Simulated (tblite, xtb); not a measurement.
H₆BP, triplet, at the geometry of the source list (a higher spin typed on purpose: for a closed-shell molecule this is an excited state). Base run: GFN1-xTB in xtb.

Geometry (Å):
```xyz
8

B      0.3669     0.8555     0.5925
H      1.4855     0.5660     0.8824
H      0.2880     1.7895    -0.1427
H     -0.3705     0.9161     1.5262
P     -0.2661    -0.6204    -0.4297
H      0.3564    -0.9761    -1.6190
H     -1.5633    -0.6334    -0.9252
H     -0.2969    -1.8972     0.1156
```
Charge 0, spin multiplicity 3.
All else is at xtb's defaults.
Base energy -6.94761 Eh.

Programs used: tblite, xtb; a row that names a program was run with it.

The base run was repeated with changes; each row names its change, and settings that it needs were set with it.

| change | ΔE vs base (kJ/mol) | dipole (D) | G_solv (kcal/mol) | SCF cycles |
|---|---|---|---|---|
| base | 0.00 | 0.83 | - | 17 |
| program = tblite; method = gfn1; option = --grad | 0.00 | - | - | - |
| gbsa = toluene | -11.91 | 1.22 | -2.97 | 17 |
| file = coord | 0.00 | 0.83 | - | 17 |
| program = tblite; method = gfn1 | 0.00 | - | - | - |
| acc = 30 | 0.00 | 0.83 | - | 14 |
| alpb = water | 2.86 | 1.26 | 0.52 | 17 |
| etemp = 10 | 7.23 | 0.96 | - | 159 |
| program = tblite; method = gfn1; option = (--guess, eeq) | 0.00 | - | - | - |
| etemp = 1000 | -18.90 | 0.72 | - | 13 |

ALPB and GBSA are two models with their own fitted parameters for each solvent, which aren't always the measured dielectric constant.
